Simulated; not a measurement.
Q: All-electron calculation, non-relativistic Kohn-Sham, PBEsol, spin-polarised, spherical densities, point nucleus; open shells are filled with parallel spins first (spin-orbit coupling, left out, can overturn this in heavy ions). Program: a radial shooting solver on a logarithmic mesh with Libxc functionals. Each species is in its NIST ground configuration. Rank Rn+, Ra+, At+, Fr+, Ac+, Pb+, Pa+, Th+, U+, Tl+, Bi+, Po+ by Delta-SCF ionisation energy (eV), largest first.

A: Fr+ 21.725, Rn+ 19.713, Po+ 17.692, Tl+ 17.615, At+ 17.544, Bi+ 15.747, Pb+ 13.624, Ac+ 10.702, Ra+ 9.246, Pa+ 8.329, Th+ 2.684, U+ 2.257.

Timing: 24 timed runs behind this took 0.32 to 0.37 s of wall time each (median 0.33 s), on one thread (processor not recorded).
